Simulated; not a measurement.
Results of a calculation; reference values are marked as such.
Zn+, 29 electrons, occupied as [Ar] 3d10 4s1. Code: a radial shooting solver on a logarithmic mesh with Libxc functionals. Model: scalar-relativistic Kohn-Sham, PBE, spin-polarised, spherical densities, point nucleus; open shells are filled with parallel spins first.

Normalised radial functions P(r) = r R(r), r in bohr:

r           3p up
0.0022     0.0017
0.0025     0.0021
0.002864   0.0028
0.003281   0.0035
0.003759   0.0046
0.004307   0.0059
0.004895   0.0074
0.005608   0.0096
0.006425   0.0123
0.007361   0.0158
0.008434   0.0202
0.009585   0.0255
0.01098    0.0326
0.01258    0.0415
0.01441    0.0527
0.01638    0.0657
0.01877    0.0828
0.0215     0.1039
0.02464    0.1295
0.02823    0.1605
0.03208    0.1950
0.03675    0.2377
0.04211    0.2870
0.04824    0.3423
0.05527    0.4029
0.06282    0.4628
0.07197    0.5266
0.08245    0.5863
0.09447    0.6356
0.1082     0.6671
0.123      0.6725
0.1409     0.6437
0.1615     0.5710
0.185      0.4480
0.2119     0.2729
0.2409     0.0639
0.276     -0.1943
0.3162    -0.4716
0.3622    -0.7433
0.415     -0.9818
0.4717    -1.1519
0.5404    -1.2557
0.6191    -1.2714
0.7093    -1.2037
0.8126    -1.0691
0.9236    -0.9031
1.058     -0.7100
1.212     -0.5230
1.389     -0.3595
1.579     -0.2361
1.808     -0.1395
2.072     -0.0753
2.374     -0.0366
2.72      -0.0158
3.091     -0.0064
3.541     -0.0021
4.057     -0.0006
4.648     -0.0001
5.325     0.0000
6.053     0.0000
6.934     0.0000
7.945     0.0000

3p up: eigenvalue -93.063 eV, 1 radial node at r = 0.250 bohr, <r> = 0.714 bohr, 90 % of the charge inside 1.10 bohr.

The run behind this took 0.25 s on one thread (processor not recorded).
